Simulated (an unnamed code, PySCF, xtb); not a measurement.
Reaction R1 + R2 + R3 → P1, each structure at its B3LYP-D3(BJ)/def2-SVP stationary point, reached from a drawn start (curvature not checked).
R1: H6O7Si2 (SMILES O[Si](O)(O)O[Si](O)(O)O), charge 0, multiplicity 1.
P1, FH9O8Si2 (SMILES F.O.O[Si](O)(O)O[Si](O)(O)O) (charge 0, multiplicity 1):
```json
[
 {"atom": "O", "x (Å)": "2.8104", "y (Å)": "-0.8711", "z (Å)": "-0.0307"},
 {"atom": "Si", "x (Å)": "1.1962", "y (Å)": "-1.0356", "z (Å)": "0.2036"},
 {"atom": "O", "x (Å)": "0.6944", "y (Å)": "-2.5180", "z (Å)": "-0.2758"},
 {"atom": "O", "x (Å)": "0.9014", "y (Å)": "-0.6678", "z (Å)": "1.7981"},
 {"atom": "O", "x (Å)": "0.3301", "y (Å)": "0.1310", "z (Å)": "-0.6266"},
 {"atom": "Si", "x (Å)": "-1.3189", "y (Å)": "0.2054", "z (Å)": "-0.9784"},
 {"atom": "O", "x (Å)": "-1.5167", "y (Å)": "0.8953", "z (Å)": "-2.4536"},
 {"atom": "O", "x (Å)": "-1.7296", "y (Å)": "-1.4244", "z (Å)": "-1.0121"},
 {"atom": "O", "x (Å)": "-2.1490", "y (Å)": "1.0233", "z (Å)": "0.1341"},
 {"atom": "H", "x (Å)": "3.1900", "y (Å)": "-1.3182", "z (Å)": "-0.7962"},
 {"atom": "H", "x (Å)": "-0.2391", "y (Å)": "-2.5070", "z (Å)": "-0.5661"},
 {"atom": "H", "x (Å)": "1.4701", "y (Å)": "-1.0948", "z (Å)": "2.4511"},
 {"atom": "H", "x (Å)": "-1.2080", "y (Å)": "0.3969", "z (Å)": "-3.2187"},
 {"atom": "H", "x (Å)": "-2.6443", "y (Å)": "-1.6198", "z (Å)": "-0.7708"},
 {"atom": "H", "x (Å)": "-1.6258", "y (Å)": "1.3657", "z (Å)": "0.9234"},
 {"atom": "F", "x (Å)": "1.2414", "y (Å)": "2.4505", "z (Å)": "-0.0130"},
 {"atom": "H", "x (Å)": "0.9866", "y (Å)": "1.6195", "z (Å)": "-0.4013"},
 {"atom": "O", "x (Å)": "-0.4976", "y (Å)": "1.7768", "z (Å)": "2.0030"},
 {"atom": "H", "x (Å)": "-0.0364", "y (Å)": "0.9358", "z (Å)": "2.1846"},
 {"atom": "H", "x (Å)": "0.1453", "y (Å)": "2.2566", "z (Å)": "1.4452"}
]
```
R2, HF (SMILES F) (charge 0, multiplicity 1, Z-matrix in Å and degrees):
```
F
H 1 0.9248
```
R3: H2O (SMILES O), charge 0, multiplicity 1.

P less R. No zero-point or thermal terms. One arrangement of each flexible species, with no search for the lowest. No counterpoise correction.

Cores are frozen in the correlated methods.

Codes used: unnamed code (Gaussian orbitals); PySCF for the D3/D4 terms; xtb for the GFN methods. Each number belongs to the level named beside it.

| level | reaction energy (kJ/mol) |
|---|---|
| GFN2-xTB | -111.1 |
| HF/cc-pV(T+d)Z | -34.5 |
| SVWN5/def2-TZVPP | -163.3 |
| BLYP-D4/def2-TZVPP | -101.2 |
| PBE0/def2-TZVPP | -82.6 |
| MP2/cc-pV(D+d)Z | -133.8 |
| MP2/cc-pV(T+d)Z | -97.8 |
| SCS-MP2/cc-pV(D+d)Z | -121.4 |
| CCSD(T)/cc-pV(D+d)Z | ? |

Q: Fill in the missing entries.

A: 
- CCSD(T)/cc-pV(D+d)Z, reaction energy (kJ/mol): -129.1

The unnamed code is a program for electronic structure.
